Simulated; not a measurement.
Reactions of C2H10InN3 (`C[N](C)[In]([NH2])[NH2]`).

Computed with an electronic-structure code on PBE0-D4/def2-TZVP structures; ΔE is electronic, products minus reactants. CBS: MP2 limit from def2 TZ/QZ plus the TZ coupled-cluster correction, frozen cores. This one scheme is used for every species, atoms too. DFT in def2-TZVPP. No spin–orbit coupling; open shells (•) take unrestricted orbitals. Spin–orbit coupling would lower the free atoms: a little for C; strongly for In. def2 core potentials past Kr. Bonds to Br, In are less sure, by a few kJ/mol each and by 10 to 20 or more in all where they break to atoms, as the def2 sets lack core-valence functions. Scalar relativity is left out up to krypton. Each species was taken in one conformer, which may not be the lowest.

```csv
reaction,ωB97X-V (kJ/mol),MP2/CBS(def2) (kJ/mol)
`C[N](C)[In]([NH2])[NH2]` + H₂O → `C[N](C)[In]([NH2])[OH]` + NH₃,-25,-19
`C[N](C)[In]([NH2])[NH2]` + H₂S → `[NH2][In]([NH2])[SH]` + `CNC`,-94,-87
`C[N](C)[In]([NH2])[NH2]` + HBr → `[NH2][In]([NH2])[Br]` + `CNC`,-147,-139
`C[N](C)[In]([NH2])[NH2]` → `[NH2][InH][NH2]` + `C=NC`,107,128
`C[N](C)[In]([NH2])[NH2]` + H₂O → `[NH2][In]([NH2])[OH]` + `CNC`,-32,-19
`C[N](C)[In]([NH2])[NH2]` → 2 C• + 10 H• + In• + 3 N•,5489,5532
`C[N](C)[In]([NH2])[NH2]` + H₂ → `[NH2][InH][NH2]` + `CNC`,-32,-6
`C[N](C)[In]([NH2])[NH2]` + CH₃OH → `C[O][In]([NH2])[NH2]` + `CNC`,-25,-16
`C[N](C)[In]([NH2])[NH2]` + HCl → `[NH2][In]([NH2])[Cl]` + `CNC`,-130,-118
`C[N](C)[In]([NH2])[NH2]` + HCl → `C[N](C)[In]([NH2])[Cl]` + NH₃,-125,-122
```

Q: Give the CCSD(T)/CBS values in the same order. (Best estimate.)

A: Computed: -20, -87, -139, 112, -22, 5481, -17, -19, -119, -121 kJ/mol.

Largest T1 diagnostic: 0.015, for `[NH2][In]([NH2])[OH]`.

Wall-clock times of runs on species here (2 to 16 atoms): PBE0-D4/def2-TZVPP single point (18 runs), 0.05 to 11 s each on 2 to 4 threads, plus one NVIDIA H100 GPU for 3 of the runs; PBE0-D4/def2-TZVP vibrational analysis (17 runs), 0.15 s to 7.2 min each on 2 to 4 threads, plus one NVIDIA H100 GPU for 2 of the runs. They ran on various AMD EPYC and Arm Neoverse processors (where recorded). Some hosts and some GPUs were shared, and the program was a development build.
